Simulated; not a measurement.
# Abstraction of H: C2H3FSi + Si(CH2)Cl3 → C2H2FSi + Si(CH3)Cl3

Species: C2H3FSi `C#C[SiH2]F`, singlet; Si(CH2)Cl3, doublet; C2H2FSi `C#C[SiH]F`, doublet; Si(CH3)Cl3 (methyltrichlorosilane), singlet. A radical takes H: the energy is the difference in strength between the Si–H bond broken and the C–H bond made.

Shapes, held fixed at every level: PBE0-D4/def2-TZVP. Programs: an electronic-structure code. The zero-point and thermal change to 298 K, harmonic and unscaled (PBE0-D4/def2-TZVP), is +9.9 kJ/mol.

| level | kind | ΔH(298 K) (kJ/mol) | less CCSD(T)/CBS estimate | core time (sum over the molecules) |
| --- | --- | --- | --- | --- |
| SPW92/def2-TZVPP | LDA | -70.8 | -38.0 | 20 s |
| r2SCAN-D4/def2-TZVPP | meta-GGA | -40.4 | -7.6 | 85 s |
| BHLYP-D4/def2-TZVPP | global hybrid | -26.0 | +6.8 | 59 s |
| r2SCAN0-D4/def2-TZVPP | global hybrid | -36.1 | -3.3 | 89 s |
| B2PLYP/def2-TZVPP | double hybrid | -36.2 | -3.4 | 71 s |
| CCSD/def2-SVP | coupled cluster or CI | -31.6 | +1.2 | – |
| CCSD(T)/CBS estimate | coupled cluster or CI | -32.8 | 0.0 | 34 min |

The highest level, CCSD(T)/CBS estimate, gives ΔH(298 K) = -32.8 kJ/mol; the levels span -70.8 to -26.0. The column of differences is taken from that level and isn't an error. No measured value is set beside it here. Spin contamination: C2H2FSi (⟨S²⟩ up to 0.82). Open shells run unrestricted unless RO is named. The CBS estimate extrapolates MP2 from def2-TZVPP and def2-QZVPP and adds CCSD(T) − MP2 in the triple-zeta set, cores frozen. Core time is wall time times threads, on shared x86 and Arm servers, and rough.

Timing: 28 of the runs behind this (inputs of 6 to 8 atoms) took 1.1 s to 4.4 min of wall time each (median 6.3 s), on 2 to 4 threads of AMD EPYC 7B13 (where recorded). For example: CCSD(T)/def2-SVP single point (4 runs), 2.1 to 8.5 s each; PBE0-D4/def2-TZVP vibrational analysis (4 runs), 96 s to 4.4 min each. This isn't a like-for-like benchmark. Some hosts were shared, so the times are rough. The program was a development build.
